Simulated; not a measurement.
A basis-limit estimate, worked out

An elementary step of CH8N2Si, closed shell (CH₈N₂Si ([CH3][NH][SiH2][NH2]) → SiNH₃ ([NH][SiH2]) + CH₅N ([CH3][NH2]) (still joined by a long Si–N bond); bonds formed: N2–H5; bonds broken: N4–H5; bonds weakened to dative contacts: Si1–N2). “Start” is the structure reached by relaxing down from the saddle towards the reactants; PBE0-D4/def2-TZVP structures. The saddle:

```csv
atom,x (Å),y (Å),z (Å)
Si1,-0.8214,0.9071,0.5801
N2,0.5966,-0.2509,0.2665
C3,0.3981,-1.5116,-0.4429
N4,-0.0704,1.8753,-0.5219
H5,0.7931,0.7271,-0.4211
H6,-0.8387,1.1877,2.0501
H7,-2.0646,0.1267,0.2898
H8,1.2610,-0.3418,1.0269
H9,-0.0596,-2.2689,0.1970
H10,-0.2645,-1.3320,-1.2907
H11,1.3472,-1.8957,-0.8220
H12,-0.2766,2.7772,-0.9118
```

Basis: def2-TZVPP and def2-QZVPP; cores frozen in the correlated methods.

Energies in eV:

| quantity | saddle | start |
| --- | --- | --- |
| Hartree–Fock, triple zeta (X = 3) | -11983.42995 | -11986.21546 |
| Hartree–Fock, quadruple zeta (X = 4) | -11983.89889 | -11986.68783 |
| MP2 correlation, X = 3 | -20.60961 | -19.96302 |
| MP2 correlation, X = 4 | -22.02219 | -21.36950 |
| CCSD(T) correlation, X = 3 | -22.49212 | -21.90987 |

Problem. Work out the barrier at the basis limit: extrapolate Hartree–Fock as E(X) = E∞ + A exp(−7.88 √X) and the MP2 correlation as E(X) = E∞ + B X^−2.97 (the exponents that Neese and Valeev fitted for def2-TZVPP and QZVPP), then add CCSD(T) − MP2 in triple zeta.

Solution. Each step is linear, so take the differences first (saddle − start): Hartree–Fock 2.78551 (X = 3) and 2.78894 (X = 4); MP2 correlation -0.64659 and -0.65269; CCSD(T) correlation -0.58225.
Two points give E∞ = E(4) + w [E(4) − E(3)], with w = 1/(exp(7.88 (2 − √3)) − 1) = 0.1377 for Hartree–Fock and w = 1/((4/3)^2.97 − 1) = 0.7407 for the correlation.
Hartree–Fock: 2.78894 + 0.1377 × 0.00343 = 2.7894 eV.
MP2 correlation: -0.65269 + 0.7407 × (-0.00610) = -0.6572 eV.
CCSD(T) − MP2: -0.58225 − (-0.64659) = 0.0643 eV.
Sum: 2.7894 + (-0.6572) + 0.0643 = 2.1965 eV, or 50.65 kcal/mol. Plain CCSD(T) in triple zeta gives 2.2033 eV, so the larger basis shifts the result by -0.0068 eV.

No T1 diagnostic of these runs exceeds 0.013.

Labels in which every atom is bracketed show which atoms are joined, not bond orders.

For scale, one of the runs: CCSD(T)/def2-TZVPP, 247 basis functions (an equivalent command: `dft run in.yaml --threads 4`). The run took 100 s on 4 CPU threads (shared host), with 5.1 GiB of host memory at its peak.
